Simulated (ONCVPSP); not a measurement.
# Cutoff test, Pb, ONCV

- Element: lead
- Generator: ONCVPSP 4.0.1
- Type: optimised norm-conserving Vanderbilt (ONCV)
- Functional: PW91
- Relativity: scalar-relativistic
- Frozen core: [Kr] 4d10 4f14
- Valence charge: 22
- Reference configuration: 5s2 5p6 5d10 6s2 6p1 (charge +1)
- Partial waves: 5s+6s: rc 1.40 bohr, ncon 4, nbas 7, qcut 8.7 1/bohr, 2 projectors; 5p+6p: rc 1.85 bohr, ncon 3, nbas 7, qcut 8.3 1/bohr, 3 projectors, debl 1.5 Ha; 5d: rc 1.90 bohr, ncon 5, nbas 9, qcut 9.6 1/bohr, 2 projectors, debl 1.8 Ha; f scattering state at 0.32 Ha: rc 1.45 bohr, ncon 5, nbas 10, qcut 7.5 1/bohr, 1 projector
- Local potential: polynomial inside 1.30 bohr (lpopt 3, dvloc0 0 Ha)
- Core correction: polynomial model core, fcfact 0.45

Problem. For each optimised wave give the share of its norm inside rc, the residual kinetic energy above qcut (Ha) and the cutoffs (Ha) for errors of 10, 1, 0.1 and 0.01 mHa per electron.

Solution.

| wave | norm inside rc | residual KE | 10 mHa | 1 mHa | 0.1 mHa | 0.01 mHa |
| --- | --- | --- | --- | --- | --- | --- |
| 5s | 0.963 | 1.3e-05 | 23.9 | 29.7 | 34.1 | 40.6 |
| 6s | 0.100 | 3.6e-05 | 22.5 | 29.9 | 35.5 | 54.7 |
| 5p | 0.986 | 5.8e-09 | 15.5 | 19.6 | 23.1 | 26.2 |
| 6p | 0.113 | 1.8e-08 | 11.8 | 16.0 | 19.5 | 22.1 |
| p projector 3 | 0.149 | 1.1e-07 | 13.1 | 16.8 | 19.7 | 22.7 |
| 5d | 0.883 | 9.0e-09 | 20.2 | 25.6 | 30.2 | 34.1 |
| d projector 2 | 0.060 | 7.5e-09 | 16.2 | 22.4 | 28.0 | 32.9 |
| f projector 1 | 0.038 | 2.6e-04 | 13.2 | 22.7 | 47.5 | 181.3 |

The occupied waves need 30 Ha and 35 Ha for 1 and 0.1 mHa.

Cost: the ONCVPSP run behind this took 9.5 s (wall time) on one thread (processor not recorded).
